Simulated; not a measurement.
Problem. Predict a relaxed structure of BEt2(iBu) (C₈H₁₉B), charge 0, singlet, at r2SCAN-D4/def2-SVP.

Solution. 
```xyz
28

B    -0.206    0.333   -0.301
C     0.194   -0.333   -1.677
C    -0.566    0.104   -2.934
H    -0.032   -1.407   -1.485
H     1.284   -0.307   -1.853
H    -0.322   -0.525   -3.805
H    -1.658    0.057   -2.791
H    -0.320    1.143   -3.208
C    -1.710    0.733   -0.019
C    -1.877    2.228   -0.360
H    -1.963    0.587    1.046
H    -2.433    0.145   -0.613
H    -2.899    2.582   -0.147
H    -1.186    2.857    0.226
H    -1.678    2.429   -1.425
C     0.884    0.634    0.815
C     1.329   -0.597    1.650
C     2.154   -1.600    0.843
C     0.140   -1.289    2.321
H     0.494    1.389    1.523
H     1.789    1.069    0.349
H     1.985   -0.214    2.456
H     1.552   -2.088    0.060
H     2.549   -2.396    1.496
H     3.012   -1.114    0.349
H    -0.535   -1.739    1.572
H    -0.455   -0.581    2.920
H     0.475   -2.099    2.989
```
 This is one stationary point.

Timing: the r2SCAN-D4/def2-SVP relaxation behind this (28 atoms in its input) took 67 s (wall time) on 4 threads of AMD EPYC 7B13. Launch command: `dft run in.yaml --threads 4 --pin off --events-out ev --progress --plain --max-ram 6963MiB`. The host was shared with other jobs. The program was a development build.
